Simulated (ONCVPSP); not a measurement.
At (Z = 85), ONCV: configuration errors across variants

```
Element                 : At
Generator               : ONCVPSP 4.0.1
Type                    : optimised norm-conserving Vanderbilt (ONCV)
Functional              : revPBE
Relativity              : scalar-relativistic
Frozen core             : [Xe] 4f14
Valence charge          : 17
Reference configuration : 5d10 6s2 6p5
Partial waves           : 6s: rc 1.55 bohr, ncon 4, nbas 8, qcut 3.5 1/bohr, 3 projectors, debl 3.4 Ha; 6p: rc 2.30 bohr, ncon 5, nbas 8, qcut 4.3 1/bohr, 1 projector; 5d: rc 1.10 bohr, ncon 4, nbas 7, qcut 9.6 1/bohr, 2 projectors, debl 1.5 Ha
Local potential         : polynomial inside 1.05 bohr (lpopt 5, dvloc0 1 Ha)
Core correction         : Teter function, fcfact 1.75, rcfact 1.2
```

All-electron excitation energies from the reference (eV): (1) 5d10 6s2 6p4 10.433; (2) 5d10 6s2 6p3 29.075; (3) 5d10 6s2 6p4.5 4.242.

2 further variants failed, have other tests or too few solved ones, and are left out.

A true bound ghost makes a file unfit for plane-wave use even where its test errors are small: the radial tests pick states by their node count and pass the ghost by.

Errors AE − PS in meV (a dash: test not solved or not reliable):

| change | (1) | (2) | (3) | bound ghosts | GHOST(+) flags above zero |
| --- | --- | --- | --- | --- | --- |
| base | -3.0 | -5.4 | -1.6 | s, p | s |
| all radii but the core radius scaled by about 0.97 (s 1.50, p 2.24, d 1.06 bohr); local potential polynomial inside 1.02 bohr (lpopt 5, dvloc0 1 Ha) | -2.9 | -4.5 | -1.5 | s, p | s |
| all radii but the core radius scaled by about 1.16 (s 1.80, p 2.66, d 1.28 bohr); local potential polynomial inside 1.22 bohr (lpopt 5, dvloc0 1 Ha) | -4.3 | -11 | -1.9 | p | s |
| all radii but the core radius scaled by about 1.24 (s 1.92, p 2.86, d 1.36 bohr); local potential polynomial inside 1.30 bohr (lpopt 5, dvloc0 1 Ha) | -5.7 | -18 | -2.2 | p | s |
| all radii but the core radius scaled by about 1.29 (s 2.00, p 2.98, d 1.42 bohr); local potential polynomial inside 1.36 bohr (lpopt 5, dvloc0 1 Ha) | -7.9 | -28 | -2.7 | p | s |

Task: Give the same row for: all radii but the core radius scaled by about 1.07 (s 1.66, p 2.46, d 1.18 bohr); local potential polynomial inside 1.12 bohr (lpopt 5, dvloc0 1 Ha).

Result: -3.5, -7.0, -1.7; bound ghosts: s, p; GHOST(+) flags above zero: s.

Cost: 6 timed runs behind this took 6.2 to 6.8 s of wall time each (median 6.5 s), on one thread (processor not recorded).
